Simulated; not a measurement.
Program: an electronic-structure code. Geometries: PBE0-D4/def2-TZVP. ΔE: electronic, gas phase. CCSD(T)/CBS adds triple-zeta CCSD(T) − MP2 to the extrapolated MP2 energy (def2 sets, frozen cores). This one scheme is used for every species. Functionals use def2-TZVPP. B3LYP here is the variant with VWN-RPA as its local correlation; programs differ in this. For Ge outer-core shells are correlated without core-valence functions, which leaves a few kJ/mol of doubt a bond. Scalar relativity is left out up to krypton. One conformer a species, not always the lowest.

Consider the formal exchange of groups at a Ge–C bond: `F[CH2][GeH2][GeH3]` + `[SiH3][GeH3]` → `[SiH3][GeH2][GeH2][GeH3]` + `CF`.

`F[CH2][GeH2][GeH3]`:

Z-matrix (Å, degrees):
```
C
Ge 1 1.981
F 1 1.387 2 110.0
H 1 1.093 2 110.4 3 -119.5
H 1 1.093 2 111.1 3 119.8
Ge 2 2.421 1 109.5 3 50.7
H 2 1.542 1 107.6 3 171.5
H 2 1.539 1 109.2 3 -70.9
H 6 1.538 2 109.7 1 54.3
H 6 1.535 2 110.5 1 -65.8
H 6 1.537 2 110.3 1 173.8
```

`[SiH3][GeH3]`:

Z-matrix (Å, degrees):
```
Si
Ge 1 2.378
H 1 1.487 2 110.1
H 1 1.487 2 110.1 3 -120.0
H 1 1.487 2 110.1 3 120.0
H 2 1.538 1 110.6 3 179.7
H 2 1.538 1 110.6 3 -60.3
H 2 1.538 1 110.6 3 59.7
```

`[SiH3][GeH2][GeH2][GeH3]`:

Cartesian coordinates in Å:
```
Si 1.566 -1.414 1.186
Ge 0.863 -0.992 -1.046
Ge -0.234 1.169 -1.166
Ge -2.020 1.275 0.468
H 2.271 -2.718 1.295
H 2.482 -0.332 1.635
H 0.377 -1.432 2.079
H -0.135 -2.077 -1.493
H 2.066 -1.031 -2.008
H -0.800 1.408 -2.578
H 0.792 2.279 -0.872
H -2.995 0.104 0.255
H -1.432 1.166 1.885
H -2.802 2.594 0.359
```

`CF`:

Cartesian coordinates in Å:
```
C -0.030 0.022 0.048
F 0.649 -0.484 -1.037
H 0.680 0.517 0.715
H -0.524 -0.797 0.575
H -0.774 0.742 -0.300
```

**Question.** Is it downhill or uphill in electronic energy at CCSD(T)/CBS, and by how much? (An estimate is asked.)

**Answer.** The program gave: Downhill: ΔE = -75.1 kJ/mol.

**Question.** What do these levels give: PBE-D4, B3LYP-D4, PBE, SCS-MP2/def2-TZVPP, HF/def2-QZVPP, MP2/CBS(def2)? (Estimate.)

**Answer.** Computed: PBE-D4 -73.8, B3LYP-D4 -73.9, PBE -69.3, SCS-MP2/def2-TZVPP -72.8, HF/def2-QZVPP -66.5, MP2/CBS(def2) -79.9 kJ/mol.

Largest T1 diagnostic among the species: 0.012.

The D4 term adds −7.3 kJ/mol with B3LYP and −4.5 kJ/mol with PBE0; it sums over pairs of atoms, weighted by their polarisabilities, and B3LYP, whose exchange is more repulsive, gets the larger term. From PBE to PBE0 (25 % exact exchange), in def2-TZVPP and without D4, ΔE moves by −3.2 kJ/mol. In def2-TZVPP, CCSD(T) changes the Hartree–Fock value by −5.5 kJ/mol (the triples alone add −0.8 kJ/mol) and MP2 changes it by −10.3 kJ/mol.

Wall-clock times of runs on species here (5 to 14 atoms): PBE-D4/def2-TZVPP single point (4 runs), 0.7 to 6.5 s each on 2 to 3 threads, plus one NVIDIA H100 GPU for one of the runs; PBE0-D4/def2-TZVPP single point (4 runs), 0.55 to 8 s each on 2 to 3 threads, plus one NVIDIA H100 GPU for one of the runs; MP2/def2-QZVPP single point (3 runs), 4.5 to 18 s each on 2 to 3 threads, plus one NVIDIA H100 GPU for 2 of the runs; CCSD(T)/def2-TZVPP single point (4 runs), 1.5 to 20 s each on 2 to 3 threads, plus one NVIDIA H100 GPU for 2 of the runs; CCSD(T)/def2-QZVPP single point, 16 s on 2 threads; PBE0-D4/def2-TZVP vibrational analysis (3 runs), 7.5 s to 2.6 min each on 2 to 3 threads, plus one NVIDIA H100 GPU for one of the runs. The processor was AMD EPYC 7R13 (where recorded). Some hosts and some GPUs were shared with other jobs. The program was a development build.
